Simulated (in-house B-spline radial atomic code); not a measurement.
A calculation on Pa⁴⁺: its settings, and results tabulated from the run. Computed with an all-electron radial atomic-structure program (B-spline basis): Dirac-Kohn-Sham BHandHLYP, spherical fractional occupations, exact exchange averaged over the configuration, Fermi nucleus of rms radius 5.69952 fm.

Command:
```bash
python run_scf.py task.json out
```
Settings (nuclear radius in fm, mass in u):
```
Z                91
configuration    [Rn] 5f1
hamiltonian      dirac
method           bhandhlyp
spin_polarised   False
nucleus          fermi
rms_radius       5.69952
atomic_mass      231.03588
speed_of_light   137.035999084
exact_exchange   averaged over the configuration
```

Output (hartree, bohr):
```
 radial grid: 73 intervals, B-splines of order 8, outer radius 40.8511 bohr

 iter        energy (Eh)    residual
    1      -27274.984949    1.50e+00
    2      -27280.105527    1.93e-01
    3      -27280.918337    5.97e-02
    4      -27280.992486    1.97e-02
    5      -27281.000341    6.66e-03
    6      -27281.001494    1.11e-03
    7      -27281.001516    4.11e-04
    8      -27281.001519    1.78e-05
    9      -27281.001519    6.83e-07

 total energy                    -27281.00152
 kinetic                           33163.5072
 electron-nucleus                 -70059.0558
 Hartree                           10079.1073
 exact exchange                     -227.6846
 exchange-correlation               -236.8756

 first-order corrections (not in the total)
   Gaunt                            40.4082
   retardation                      -4.2657
   frequency dependence             -0.9461
   self-energy                      32.3452
   Uehling                          -7.9363
   Wichmann-Kroll                    0.4170
   recoil                            0.0370

 orbital      occ     eigenvalue          <r>       <r^2>       <1/r>     <1/r^2>     <1/r^3>       r_max    small
 1s1/2      2.000     -4154.9926      0.01388 0.000270222     120.099     39107.1           -    0.008291  1.24e-01
 2s1/2      2.000      -777.3912    0.0574901  0.00398652     30.3024     6154.21           -     0.04937  2.92e-02
 2p1/2      2.000      -749.2629    0.0466372  0.00275507     30.2497     1965.57           -     0.03535  2.93e-02
 2p3/2      4.000      -615.9449    0.0567082  0.00391991     22.4956     694.899     35357.4     0.04413  2.49e-02
 3s1/2      2.000      -198.0721     0.149554   0.0257569     11.0463     1450.78           -      0.1392  1.00e-02
 3p1/2      2.000      -185.2265     0.140626   0.0231802     10.9518     479.342           -       0.129  9.97e-03
 3p3/2      4.000      -154.4383     0.158733   0.0293032      8.9085     172.347     8800.36      0.1464  8.68e-03
 3d3/2      4.000      -133.9272     0.137078   0.0220555     8.80153     97.6095     1486.73      0.1128  8.55e-03
 3d5/2      6.000      -127.6680     0.142446   0.0236889     8.38382     86.5876     1152.48      0.1175  8.22e-03
 4s1/2      2.000       -51.9645     0.325648    0.119824     4.72556     392.516           -      0.3102  3.60e-03
 4p1/2      2.000       -46.1611      0.32426     0.11976     4.61632     128.372           -      0.3063  3.50e-03
 4p3/2      4.000       -38.1270      0.35979    0.147067     3.92517     46.9847     2313.81      0.3399  3.03e-03
 4d3/2      4.000       -28.8016     0.357303    0.147147     3.74049     25.4557     365.419      0.3282  2.81e-03
 4d5/2      6.000       -27.3138      0.36813    0.155961     3.59433     22.6055     276.005      0.3381  2.69e-03
 5s1/2      2.000       -12.7949     0.684369    0.523275     2.07481     97.8277           -      0.6483  1.12e-03
 5p1/2      2.000       -10.5130      0.71308    0.570658     1.96513     30.5343           -       0.668  1.04e-03
 5p3/2      4.000        -8.6406     0.789593     0.69924     1.71448     11.3864     528.176      0.7379  8.76e-04
 4f5/2      6.000       -15.0482     0.359273    0.151351     3.31589     13.3593     67.1553       0.289  2.34e-03
 4f7/2      8.000       -14.6671     0.364671    0.155783     3.26103     12.8762       62.97      0.2934  2.29e-03
 5d3/2      4.000        -5.2226     0.888155    0.895122      1.4926      5.3641     68.4498       0.801  6.90e-04
 5d5/2      6.000        -4.9415     0.915757    0.951365     1.43871      4.7601     50.9611      0.8247  6.54e-04
 6s1/2      2.000        -3.1819      1.49167     2.47762     0.88949     20.4828           -       1.381  2.82e-04
 6p1/2      2.000        -2.4592      1.63698     2.99313    0.803169     5.86481           -       1.496  2.36e-04
 6p3/2      4.000        -2.1078      1.82512       3.716    0.705937      2.1965     93.9518       1.666  1.91e-04
 5f5/2      0.429        -1.5324      1.36745     2.22054    0.952246     1.57823     5.83668       1.075  3.07e-04
 5f7/2      0.571        -1.5038      1.39269     2.30353    0.933891     1.50914     5.38986       1.093  2.97e-04
```

Run time, properties included: 2.4 s on 1 thread of Intel(R) Xeon(R) 6975P-C (shared host).

For the Dirac Hamiltonian the kinetic term is c α·p + (β - 1)c².
